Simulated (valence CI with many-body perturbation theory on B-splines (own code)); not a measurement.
**Forbidden lines of Ds⁴⁴⁺**

Method: configuration interaction combined with many-body perturbation theory (CI+MBPT): six valence electrons over a frozen Dirac-Fock core [Kr] 4d10 4f14, a basis of 9 s, 9 p, 8 d, 6 f, 3 g, 1 h functions for each j, with the one-electron correlation potential Σ1 (screened to all orders), the two-electron term Σ2, the three-electron term Σ3, Breit, model QED; selected single and double excitations, second order for the rest, scaled by the run's own slope (own B-spline code, finite nucleus).

No measured spectrum was set against this ion. As an estimate, large intervals hold to a few tenths of a per cent, small ones and those within an open d or f shell to about a per cent. The list stops below the first excitations out of the core. The start configuration was taken from a lighter ion of the sequence.

Lines 1 to 11 of 11 in falling wavelength, among levels below 2814000 cm⁻¹, chosen from the decays that carry over 1 % of a level's rate. Wavelengths and rates use the calculated energies. Electric multipoles are in the length gauge with retardation, E1 and E2 with the static RPA response of the core. M1 uses the relativistic operator with retardation. S is in atomic units (e²a₀⁴ for E2 and M2, e²a₀⁶ for E3), for M1 in squared Bohr magnetons. Weak lines are less certain than strong ones. Lines between different terms over intervals too small for the method are left out, as are lines whose strength nearly cancels.

Levels are named by their leading jj configuration (3d3/2^4 stands for four electrons in 3d with j = 3/2), which in mixed levels can hold well under half, so a name can repeat and another be missing.

| λ vac (Å) | Upper | Lower | Type | A (s⁻¹) | S (a.u.) |
| --- | --- | --- | --- | --- | --- |
| 5517 | (5s^2 5p1/2^2 5p3/2 5d3/2) J=0 | (5s^2 5p1/2^2 5p3/2 5d3/2) J=2 | E2 | 1.29e-02 | 5.90e-02 |
| 1635 | (5s^2 5p1/2^2 5p3/2^2) J=0 | (5s^2 5p1/2^2 5p3/2^2) J=2 | E2 | 5.68e+00 | 5.93e-02 |
| 335.4 | (5s^2 5p1/2^2 5p3/2 5d5/2) J=4 | (5s^2 5p1/2^2 5p3/2 5d3/2) J=3 | M1 | 3.02e+05 | 3.80e+00 |
| 75.78 | (5s^2 5p1/2^2 5p3/2 5d3/2) J=0 | (5s^2 5p1/2^2 5p3/2^2) J=2 | M2 | 9.84e-02 | 2.20e-10 |
| 61.44 | (5s^2 5p1/2^2 5p3/2 5d5/2) J=4 | (5s^2 5p1/2^2 5p3/2^2) J=2 | M2 | 2.08e+04 | 1.46e-04 |
| 55.17 | (5s^2 5p1/2 5p3/2^3) J=1 | (5s^2 5p1/2^2 5p3/2^2) J=0 | M1 | 3.17e+07 | 5.93e-01 |
| 54.34 | (5s^2 5p1/2 5p3/2^3) J=2 | (5s^2 5p1/2^2 5p3/2^2) J=0 | E2 | 9.93e+06 | 2.10e-02 |
| 53.37 | (5s^2 5p1/2 5p3/2^3) J=1 | (5s^2 5p1/2^2 5p3/2^2) J=2 | M1 | 8.60e+07 | 1.45e+00 |
| 53.37 | (5s^2 5p1/2 5p3/2^3) J=1 | (5s^2 5p1/2^2 5p3/2^2) J=2 | E2 | 2.71e+07 | 3.14e-02 |
| 52.59 | (5s^2 5p1/2 5p3/2^3) J=2 | (5s^2 5p1/2^2 5p3/2^2) J=2 | M1 | 5.22e+07 | 1.41e+00 |
| 52.59 | (5s^2 5p1/2 5p3/2^3) J=2 | (5s^2 5p1/2^2 5p3/2^2) J=2 | E2 | 3.93e+07 | 7.06e-02 |

Time and hardware: the run behind this took 7.2 min on one thread of Intel Xeon at 2.3 GHz. The host was shared with other jobs, which can slow a run.
